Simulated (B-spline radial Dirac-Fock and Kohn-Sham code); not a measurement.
Two-hole binding energies of Es⁶⁺

System: Es⁶⁺ in the configuration 1s2 2s2 2p6 3s2 3p6 3d10 4s2 4p6 4d10 4f14 5s2 5p6 5d10 5f7 6s2 6p6.

Input file task.json (cfg lists n, l and occupation; rrms is the nuclear radius in fm):

```json
{"items": [{
  "Z": 99,
  "q": 6,
  "cfg": [[1, 0, 2], [2, 0, 2], [2, 1, 6], [3, 0, 2], [3, 1, 6], [3, 2, 10], [4, 0, 2], [4, 1, 6], [4, 2, 10], [4, 3, 14], [5, 0, 2], [5, 1, 6], [5, 2, 10], [5, 3, 7], [6, 0, 2], [6, 1, 6]],
  "A": 252,
  "rrms": 5.8505,
  "do": ["binding", "quiet", "double"]
}]}
```

Command: `python xray_run.py task.json out`

Model: relaxed Dirac-Fock hole states (ΔSCF) with Breit and QED corrections and a finite nucleus. Program: a B-spline atomic structure program. U is the two-hole binding energy less the two single-hole energies, the effective repulsion of the holes after relaxation. Each two-hole energy is an average over J within one jj subconfiguration.

| holes | E(a) (eV) | E(b) (eV) | E(ab) (eV) | U (eV) |
| --- | --- | --- | --- | --- |
| 1s⁻¹ 3p1/2⁻¹ | 138490.4 | 6667.6 | 145385.2 | 227.2 |
| 1s⁻¹ 3d5/2⁻¹ | 138490.4 | 4471.6 | 143113.5 | 151.5 |
| 2p3/2⁻² | 20482.4 | 20482.4 | 41311.6 | 346.9 |
| 2s⁻¹ 3p1/2⁻¹ | 26891.7 | 6667.6 | 33724.5 | 165.2 |
| 2s⁻¹ 3d3/2⁻¹ | 26891.7 | 4719.9 | 31770.3 | 158.8 |
| 2s⁻¹ 3d5/2⁻¹ | 26891.7 | 4471.6 | ? | ? |
| 2p3/2⁻¹ 3s⁻¹ | 20482.4 | 7089.7 | 27720.6 | 148.6 |
| 2p3/2⁻¹ 3d3/2⁻¹ | 20482.4 | 4719.9 | 25362.2 | 160.0 |
| 3p1/2⁻² | 6667.6 | 6667.6 | 13460.2 | 125.0 |
| 3d3/2⁻² | 4719.9 | 4719.9 | 9558.9 | 119.2 |
| 3d5/2⁻² | 4471.6 | 4471.6 | 9056.9 | 113.8 |
| 4f5/2⁻² | 664.4 | 664.4 | 1376.0 | 47.2 |
| 5p1/2⁻¹ 5p3/2⁻¹ | 455.6 | 365.4 | 846.9 | 25.9 |
| 5d3/2⁻² | 242.0 | 242.0 | 508.0 | 23.9 |

Task: Give the missing two-hole energy and U.

Result: E(ab) = 31512.1 eV and U = 148.9 eV.

Run: 70 s of CPU time on 1 thread of Intel(R) Xeon(R) Platinum 8375C CPU @ 2.90GHz (shared host), peak memory 0.62 GiB.

Values without a named source are computed, but for edge energies of neutral atoms, which are taken from tables.
